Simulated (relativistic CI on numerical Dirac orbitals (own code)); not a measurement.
# Level scheme of Lv⁷⁷⁺

These numbers are calculated, not measured: Dirac-Coulomb-Breit CI, orbitals from a KLI potential per configuration, model QED, unscaled Slater integrals (own radial code, finite nucleus).

CI space (outside the closed core [Ar] 3d10): 4s²4p⁶4d³, 4s²4p⁶4d²4f, 4s²4p⁵4d⁴, 4s4p⁶4d⁴, 4s4p⁶4d³4f, 4s²4p⁶4d4f5s, 4s²4p⁶4d²5s, 4s²4p⁶4d²5p, 4s²4p⁵4d³5s, 4s²4p⁶4d²5d, 4s²4p⁶4d4f², 4s²4p⁶4f³, 4s4p⁶4d4f³, 4s²4p⁶4f²5s, 4s²4p⁶4f²5p, 4s²4p⁶4d5s², 4s²4p⁶4f5s², 4s4p⁶4d4f5s², 4s²4p⁶5s²5p. Double excitations out of closed p, d and f shells are left out; levels of such configurations are missing from the list, as are those of other unlisted configurations, and high levels can miss mixing partners. These lack a partner that the ground configuration has and come out too high: 4s²4p⁵4d³5s, 4s²4p⁶4d²5d.

The lowest level is 4s²4p⁶4d³ ²D3/2, with 44 % of that term; Hund's rules for 4s²4p⁶4d³ give ⁴F with J = 3/2, of which the calculation keeps J, while another term leads.

| No. | Configuration | Term | J | E (eV) | % | Lifetime (s) |
| --- | --- | --- | --- | --- | --- | --- |
| 1 | 4s²4p⁶4d³ | ²D | 3/2 | 0.000 | 44 |  |
| 2 | 4s²4p⁶4d³ | ⁴F | 5/2 | 183.739 | 77 | 1.51e-08 |
| 3 | 4s²4p⁶4d³ | ⁴P | 3/2 | 187.608 | 38 | 1.96e-08 |
| 4 | 4s²4p⁶4d³ | ²H | 9/2 | 191.516 | 51 |  |
| 5 | 4s²4p⁶4d³ | ⁴P | 1/2 | 191.871 | 55 | 5.30e-08 |
| 6 | 4s²4p⁶4d³ | ²G | 7/2 | 192.120 | 51 | 5.62e-06 |
| 7 | 4s²4p⁶4d³ | ²D | 5/2 | 210.733 | 55 | 2.79e-07 |
| 8 | 4p⁵4d⁴(1S) | ²P° | 3/2 | 332.348 | 20 | 1.70e-11 |
| 9 | 4s²4p⁶4d³ | ⁴F | 7/2 | 373.805 | 75 | 9.32e-09 |
| 10 | 4s²4p⁶4d³ | ⁴F | 9/2 | 378.164 | 46 | 1.56e-08 |
| 11 | 4s²4p⁶4d³ | ⁴P | 3/2 | 381.022 | 39 | 8.90e-09 |
| 12 | 4s²4p⁶4d³ | ⁴P | 5/2 | 383.435 | 50 | 1.45e-08 |
| 13 | 4s²4p⁶4d³ | ²P | 1/2 | 383.439 | 55 | 1.29e-08 |
| 14 | 4s²4p⁶4d³ | ²H | 11/2 | 385.279 | 100 | 4.25e-08 |
| 15 | 4s²4p⁶4d³ | ²F | 7/2 | 391.275 | 71 | 3.35e-08 |
| 16 | 4s²4p⁶4d³ | ²F | 5/2 | 391.955 | 48 | 2.51e-08 |
| 17 | 4s²4p⁶4d³ | ²D | 3/2 | 406.948 | 86 | 2.20e-08 |
| 18 | 4p⁵4d⁴(3P) | ⁴D° | 5/2 | 509.378 | 30 | 1.94e-11 |
| 19 | 4p⁵4d⁴(5D) | ⁴P° | 1/2 | 516.171 | 27 | 1.12e-11 |
| 20 | 4p⁵4d⁴(3P) | ²D° | 3/2 | 517.072 | 26 | 2.26e-11 |
| 21 | 4p⁵4d⁴(1D) | ²F° | 7/2 | 517.408 | 26 | 2.35e-11 |
| 22 | 4p⁵4d⁴(3F) | ⁴F° | 9/2 | 517.537 | 26 | 2.39e-11 |
| 23 | 4p⁵4d⁴(1G) | ²H° | 11/2 | 521.177 | 32 | 4.96e-11 |
| 24 | 4s²4p⁵4d⁴ | ²F° | 7/2 | 523.958 | 22 | 1.37e-11 |
| 25 | 4p⁵4d⁴(1G) | ²F° | 5/2 | 527.583 | 25 | 1.24e-11 |
| 26 | 4p⁵4d⁴(3F) | ⁴D° | 3/2 | 532.656 | 20 | 1.20e-11 |
| 27 | 4p⁵4d⁴(3F) | ⁴D° | 5/2 | 533.609 | 21 | 6.83e-12 |
| 28 | 4p⁵4d⁴(3F) | ²G° | 9/2 | 535.993 | 33 | 4.01e-11 |
| 29 | 4p⁵4d⁴(1G) | ²F° | 5/2 | 538.135 | 25 | 1.51e-12 |
| 30 | 4p⁵4d⁴(1F) | ²F° | 7/2 | 539.062 | 26 | 2.35e-11 |
| 31 | 4p⁵4d⁴(1F) | ²D° | 3/2 | 544.090 | 25 | 8.82e-13 |
| 32 | 4d²(1D)4f | ²P° | 1/2 | 545.044 | 22 | 6.57e-13 |
| 33 | 4d²(3F)4f | ⁴H° | 7/2 | 557.238 | 44 | 5.91e-11 |
| 34 | 4d²(3F)4f | ⁴I° | 9/2 | 558.479 | 56 | 5.05e-11 |
| 35 | 4s²4p⁶4d³ | ²G | 9/2 | 568.356 | 45 | 8.52e-09 |
| 36 | 4s²4p⁶4d³ | ²P | 3/2 | 577.862 | 47 | 8.36e-09 |
| 37 | 4d²(1S)4f | ²F° | 5/2 | 584.233 | 44 | 4.90e-11 |
| 38 | 4d²(1D)4f | ²P° | 1/2 | 584.690 | 27 | 1.40e-13 |
| 39 | 4s²4p⁶4d³ | ²D | 5/2 | 584.943 | 56 | 7.93e-09 |
| 40 | 4d²(1D)4f | ²D° | 3/2 | 616.722 | 28 | 7.54e-14 |
| 41 | 4d²(1D)4f | ²F° | 5/2 | 622.444 | 26 | 6.54e-14 |
| 42 | 4d²(1D)4f | ²F° | 7/2 | 630.540 | 28 | 1.47e-12 |
| 43 | 4d²(3F)4f | ⁴I° | 11/2 | 634.553 | 28 | 1.83e-12 |
| 44 | 4d²(1D)4f | ²D° | 5/2 | 634.912 | 26 | 9.92e-13 |
| 45 | 4d²(3F)4f | ⁴H° | 9/2 | 635.659 | 30 | 1.75e-12 |

Energies count from the lowest computed level; ° marks odd parity; lifetimes are radiative, by E1, M1, E2, M2, E3 decay to levels of this space only; some are left blank where a channel outside the calculation adds to the decay or the decay crosses a small, uncertain gap. Percentages are summed over parent terms; the parents shown are those of the largest component, closed shells are left out there.

The mean weight of the leading LS term, summed over parents, in these 45 levels is 41 %, and that of the leading jj configuration (from the same eigenvectors) 94 %, so jj coupling describes them better and the LS labels are nominal.

At this charge energies of transitions that change n are usually good to better than 1 %, and those within a shell (Δn = 0) to a few per cent.

LS names give the leading component of a level, which can be under half, so a name can repeat, a term be missing and a line seem to break the LS rules.

Cost: the calculation behind this took 2.1 s of wall time on one thread of Intel Xeon Platinum 8375C (Ice Lake). The host was shared with other jobs, which can slow a run.
